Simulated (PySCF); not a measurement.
Predicted microwave data (PBE0/pcSseg-1 in PySCF (dipole) on a GFN2-xTB geometry, gas phase) for one isomer of C6H11NSi:

* Rotational constants: A = 3405, B = 803.5, C = 710.9 MHz
* Dipole components: |μa| = 0.66 D, |μb| = 0.35 D, |μc| = 0.62 D
* Inertial defect: -66.46 u·Å²
* κ: -0.93

Question: Which structure is it? (One computed conformer of each.)
A. `[CH2:1]=[N:2][CH2:3]/[C:4]([CH3:5])=[C:6]1\[CH2:7][SiH2:8]1` with C1–N2–C3–C4 115°, N2–C3–C4–C5 68°
B. `[CH:1]#[C:2][CH2:3]/[CH:4]=[N:5]\[SiH:6]([CH3:7])[CH3:8]` with C2–C3–C4–N5 115°, C4–N5–Si6–C7 133°
C. `CN(C)C1=C[SiH2]C=C1`

Answer: B. It is C#CC/C=N\[SiH](C)C, a near-prolate asymmetric top, point group C1. The candidates at the same level (rigid rotor, commonest isotopes):

| SMILES | A (MHz) | B (MHz) | C (MHz) | μa (D) | μb (D) | μc (D) | Δ (u·Å²) | point group | rotor |
| --- | --- | --- | --- | --- | --- | --- | --- | --- | --- |
| C#CC/C=N\[SiH](C)C | 3405 | 803.5 | 710.9 | 0.66 | 0.35 | 0.62 | -66.46 | C1 | near-prolate asymmetric top |
| C=NC/C(C)=C1\C[SiH2]1 | 2979 | 968.3 | 810.5 | 0.31 | 0.99 | 0.41 | -68.02 | C1 | asymmetric top |
| CN(C)C1=C[SiH2]C=C1 | 3767 | 1127 | 904.3 | 2.05 | 0.45 | 0.25 | -23.89 | C1 | asymmetric top |

`C=NC/C(C)=C1\C[SiH2]1` has B 21 % too high; `CN(C)C1=C[SiH2]C=C1` has B 40 % too high. No structure here is proved a minimum.

Cost: 3 timed runs behind this (PBE0/pcSseg-1 NMR shielding; inputs of 19 atoms) took 46 s to 2.1 min of wall time each, on one thread of various AMD EPYC and Arm Neoverse processors. The hosts were shared with other jobs.
